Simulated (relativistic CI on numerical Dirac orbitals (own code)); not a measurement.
**Calculated levels, Db⁹⁶⁺**

These numbers are calculated, not measured: Dirac-Coulomb-Breit CI, orbitals from a KLI potential per configuration, model QED (radiative potential, 1s self-energy scaled to tabulated hydrogen-like ionisation energies), unscaled Slater integrals (own radial code, finite nucleus).

Configurations in the expansion (outside the closed core 1s2): 2s2.2p5, 2s.2p6, 2s2.2p4.3s, 2s2.2p4.3p, 2s2.2p4.3d, 2p6.3s, 2p6.3p, 2s.2p5.3s, 2p6.3d, 2s.2p5.3p, 2s2.2p4.4s, 2s.2p5.3d, 2s2.2p4.4p, 2s2.2p4.4d, 2s2.2p4.4f, 2s2.2p3.3s2. Levels of other configurations are missing.

The lowest level is 2s2.2p5 2P°_3/2, with 100 % of that term; Hund's rules for 2s2.2p5 give 2P° with J = 3/2, in agreement.

```
No.  Configuration  Term    J   E (Ry)    %  Landé g       jj configuration (%)
  1        2s2.2p5   2P°  3/2     0.00  100    1.259              2p3/2^3 (100)
  2        2s2.2p5   2P°  1/2   567.47  100    0.549        2p1/2 2p3/2^4 (100)
  3         2s.2p6    2S  1/2   629.90  100    1.886                   2s (100)
  4     2p4(3P).3s    4P  5/2  1220.29   67    1.400           2p3/2^2 3s (100)
  5     2p4(3P).3s    2P  3/2  1221.68   56    1.121           2p3/2^2 3s (100)
  6     2p4(1S).3s    2S  1/2  1228.67   66    1.957           2p3/2^2 3s (100)
  7     2p4(3P).3p   2D°  5/2  1238.17   37    1.133        2p3/2^2 3p1/2 (100)
  8     2p4(3P).3p   4P°  3/2  1238.32   30    1.390        2p3/2^2 3p1/2 (100)
  9     2p4(1S).3p   2P°  1/2  1246.04   74    0.619        2p3/2^2 3p1/2 (100)
 10     2p4(3P).3p   4D°  7/2  1400.78   67    1.278        2p3/2^2 3p3/2 (100)
 11     2p4(3P).3p   2D°  5/2  1400.89   52    1.276        2p3/2^2 3p3/2 (100)
 12     2p4(1D).3p   2P°  1/2  1401.03   52    1.217        2p3/2^2 3p3/2 (100)
 13     2p4(3P).3p   2P°  3/2  1407.07   49    1.273        2p3/2^2 3p3/2 (100)
 14     2p4(1S).3p   2P°  3/2  1410.41   71    1.297        2p3/2^2 3p3/2 (100)
 15     2p4(3P).3d    2F  7/2  1417.33   39    1.050        2p3/2^2 3d3/2 (100)
 16     2p4(3P).3d    4D  5/2  1417.65   30    1.089        2p3/2^2 3d3/2 (100)
 17     2p4(3P).3d    4D  3/2  1417.72   31    1.148        2p3/2^2 3d3/2 (100)
 18     2p4(3P).3d    4P  1/2  1418.21   53    1.714        2p3/2^2 3d3/2 (100)
 19     2p4(1S).3d    2D  3/2  1425.60   70    0.780        2p3/2^2 3d3/2 (100)
 20     2p4(3P).3d    4F  9/2  1449.74   67    1.211        2p3/2^2 3d5/2 (100)
 21     2p4(1D).3d    2F  7/2  1449.82   50    1.207        2p3/2^2 3d5/2 (100)
 22     2p4(3P).3d    2P  1/2  1451.54   65    1.090        2p3/2^2 3d5/2 (100)
 23     2p4(3P).3d    2D  5/2  1454.12   53    1.191        2p3/2^2 3d5/2 (100)
 24     2p4(3P).3d    2P  3/2  1454.20   47    1.183        2p3/2^2 3d5/2 (100)
 25     2p4(1S).3d    2D  5/2  1459.21   70    1.170        2p3/2^2 3d5/2 (100)
 26     2p4(3P).3s    4P  3/2  1790.86   88    1.619     2p1/2 2p3/2^3 3s (100)
 27     2p4(1D).3s    2D  5/2  1791.85   67    1.254     2p1/2 2p3/2^3 3s (100)
 28     2p4(3P).3s    2P  1/2  1792.01   67    1.264     2p1/2 2p3/2^3 3s (100)
 29     2p4(1D).3s    2D  3/2  1792.85   65    0.895     2p1/2 2p3/2^3 3s (100)
 30     2p4(3P).3p   4P°  1/2  1807.67   50    1.715  2p1/2 2p3/2^3 3p1/2 (100)
```

Energies count from the lowest computed level; ° marks odd parity. Percentages are summed over parent terms; the parents shown are those of the largest component, closed shells are left out there. Filled j subshells are mostly left out of the jj labels.

The mean weight of the leading LS term, summed over parents, in these 30 levels is 61 %, and that of the leading jj configuration (from the same eigenvectors) 100 %, so jj coupling describes them better and the LS labels are nominal.

At this charge energies of transitions that change n are usually good to better than 1 %, and those within a shell (Δn = 0) to a few per cent.

LS names give the leading component of a level, which can be under half, so a name can repeat, a term be missing and a line seem to break the LS rules.

Run time: the run behind this took 0.71 s (wall time) on one thread (processor not recorded).
